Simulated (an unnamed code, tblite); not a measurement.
Cost and result up the ladder for Ag(CO)Me (C2H3AgO) (7 atoms). The state is a singlet with charge 0. Geometry: PBE-D4/def2-SVP.

```xyz
7

Ag    0.3898    0.1207    0.4606
C     1.6647    0.5020    1.9792
O     2.3856    0.7132    2.8419
C    -0.9226   -0.2772   -1.0978
H    -1.4146    0.6539   -1.4477
H    -1.7148   -0.9846   -0.7767
H    -0.3881   -0.7280   -1.9595
```

The unnamed code on 4 threads of Intel Xeon on a shared host; xTB runs through tblite. Times are rough, summed over both states, and most runs start from the orbitals of an earlier one. PBE0-D4/def2-TZVP serves as the yardstick here, not as an exact answer. The other state is a doublet.

In the def2 sets Ag takes a core potential; there is no spin–orbit coupling. The xTB rows come from tblite.

Raw xTB energies of ions are shifted by several eV.

| level | functions | wall time | vertical IE (eV) | difference from PBE0-D4/def2-TZVP (eV) |
| --- | --- | --- | --- | --- |
| GFN2-xTB | 24 | – | 12.88 | 4.47 |
| GFN1-xTB | 27 | – | 13.46 | 5.05 |
| PBE-D4/def2-TZVP (with forces) | 151 | 6.5 s | 8.59 | 0.18 |
| PBE0-D4/def2-TZVP | 151 | 7 s | 8.41 | 0.00 |
| r2SCAN-D4/def2-TZVP | 151 | 9.7 s | 8.46 | 0.05 |
